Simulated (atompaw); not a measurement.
An all-electron radial function and its pseudo partner (Md (Z = 101))

Columns: radius, all-electron u(r) and pseudo u(r) of the 7s shell (level -4.98 eV) of mendelevium in the configuration [Xe] 4f14 5d10 5f12 6s2 6p6 6d1 7s2 7p0; PBE, scalar-relativistic, PAW (atompaw) scheme, atompaw 4.2.0.5.

```json
{"r (bohr)": "0.100", "all-electron": "0.0885", "pseudo": "-0.0018"}
{"r (bohr)": "0.200", "all-electron": "-0.1218", "pseudo": "-0.0030"}
{"r (bohr)": "0.300", "all-electron": "-0.0061", "pseudo": "-0.0029"}
{"r (bohr)": "0.400", "all-electron": "0.1569", "pseudo": "-0.0009"}
{"r (bohr)": "0.500", "all-electron": "0.1584", "pseudo": "0.0034"}
{"r (bohr)": "0.600", "all-electron": "0.0445", "pseudo": "0.0107"}
{"r (bohr)": "0.700", "all-electron": "-0.0951", "pseudo": "0.0211"}
{"r (bohr)": "0.800", "all-electron": "-0.2047", "pseudo": "0.0351"}
{"r (bohr)": "0.900", "all-electron": "-0.2650", "pseudo": "0.0526"}
{"r (bohr)": "1.000", "all-electron": "-0.2769", "pseudo": "0.0738"}
{"r (bohr)": "1.100", "all-electron": "-0.2501", "pseudo": "0.0986"}
{"r (bohr)": "1.200", "all-electron": "-0.1961", "pseudo": "0.1267"}
{"r (bohr)": "1.300", "all-electron": "-0.1251", "pseudo": "0.1578"}
{"r (bohr)": "1.400", "all-electron": "-0.0452", "pseudo": "0.1915"}
{"r (bohr)": "1.500", "all-electron": "0.0374", "pseudo": "0.2274"}
{"r (bohr)": "1.600", "all-electron": "0.1183", "pseudo": "0.2647"}
{"r (bohr)": "1.700", "all-electron": "0.1947", "pseudo": "0.3029"}
{"r (bohr)": "1.800", "all-electron": "0.2651", "pseudo": "0.3413"}
{"r (bohr)": "1.900", "all-electron": "0.3283", "pseudo": "0.3792"}
{"r (bohr)": "2.000", "all-electron": "0.3840", "pseudo": "0.4157"}
{"r (bohr)": "2.100", "all-electron": "0.4323", "pseudo": "0.4504"}
{"r (bohr)": "2.200", "all-electron": "0.4733", "pseudo": "0.4825"}
{"r (bohr)": "2.300", "all-electron": "0.5076", "pseudo": "0.5115"}
{"r (bohr)": "2.400", "all-electron": "0.5357", "pseudo": "0.5368"}
{"r (bohr)": "2.500", "all-electron": "0.5580", "pseudo": "0.5581"}
{"r (bohr)": "2.600", "all-electron": "0.5751", "pseudo": "0.5751"}
```

Question: How many radial nodes do the two functions have?

Answer: The all-electron 7s function has n − l − 1 = 6 (the table is too coarse to show those close to the nucleus); the pseudo-wave has 1, since 1 lower shell of the same l stays in the valence.

Question: Is the pseudo-wave norm-conserving?

Answer: No, it belongs to a PAW set: the norm inside the radius is not constrained, and the difference is carried by the augmentation charge.

Timing: the atompaw run behind this needed 12 s on one thread (processor not recorded).
